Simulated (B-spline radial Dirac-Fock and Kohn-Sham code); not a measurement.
# X-ray scattering factor of O²⁻

System: oxygen as O²⁻, [He] 2s2 2p6, inside a Watson sphere of charge +2 and radius 1.207 Å (a model of the Madelung potential; inside it an electron's potential energy is lowered by 23.9 eV).

Input file task.json (cfg lists n, l and occupation; rrms is the nuclear radius in fm):

```json
{"items": [{
  "Z": 8,
  "q": -2,
  "cfg": [[1, 0, 2], [2, 0, 2], [2, 1, 6]],
  "A": 16,
  "rrms": 2.6991,
  "watson": [2, 1.207],
  "do": ["scatter"],
  "s": [0.0, 0.05, 0.1, 0.15, 0.2, 0.25, 0.3, 0.35, 0.4, 0.45, 0.5, 0.6, 0.7, 0.8, 0.9, 1.0, 1.1, 1.2, 1.4, 1.6, 1.8, 2.0, 2.5, 3.0, 3.5, 4.0, 5.0, 6.0],
  "pz": [0, 0.1, 0.2, 0.3, 0.4, 0.5, 0.6, 0.8, 1.0, 1.2, 1.4, 1.6, 1.8, 2.0, 2.5, 3.0, 4.0, 5.0, 7.0, 10.0, 15.0, 20.0, 30.0, 40.0, 60.0, 100.0],
  "hv_scatter": [5000, 8047.8, 10000, 17479.3, 20000, 100000, 200000, 500000]
}]}
```

Command: `python xray_run.py task.json out`

Level of theory: relativistic Hartree-Fock (Dirac-Fock) wave functions, averaged over the configuration; an atomic code on a B-spline grid. f₀ is the Fourier transform of the spherical electron density, S the Waller-Hartree incoherent function, and s = sin θ/λ. The electron scattering factor follows from the Mott-Bethe formula f_e = 0.023934 Å⁻¹·(Z − f₀)/s².

```tsv
s (Å⁻¹)	f₀	S	f_e (Å)
0	10.000	0.000	–
0.05	9.605	0.536	-15.364
0.1	8.582	1.788	-1.393
0.15	7.284	3.165	0.762
0.2	6.016	4.376	1.187
0.25	4.935	5.375	1.174
0.3	4.081	6.175	1.042
0.35	3.429	6.791	0.893
0.4	2.939	7.253	0.757
0.45	2.572	7.594	0.642
0.5	2.296	7.847	0.546
0.6	1.928	8.190	0.404
0.7	1.708	8.421	0.307
0.8	1.567	8.602	0.241
0.9	1.464	8.760	0.193
1	1.377	8.905	0.159
1.1	1.297	9.039	0.133
1.2	1.219	9.163	0.113
1.4	1.066	9.376	0.085
1.6	0.921	9.544	0.066
1.8	0.787	9.672	0.053
2	0.669	9.766	0.044
2.5	0.440	9.901	0.029
3	0.290	9.957	0.021
3.5	0.195	9.981	0.015
4	0.133	9.991	0.012
5	0.067	9.998	0.008
6	0.036	9.999	0.005
```

f₀ starts at the number of electrons, 10, and has fallen to half at s ≈ 0.25 Å⁻¹. The sum of ⟨r²⟩ over the electrons is 22.29 bohr². For an ion f_e diverges as s goes to zero, because of the net charge.

Values without a named source are computed, but for edge energies of neutral atoms, which are taken from tables.
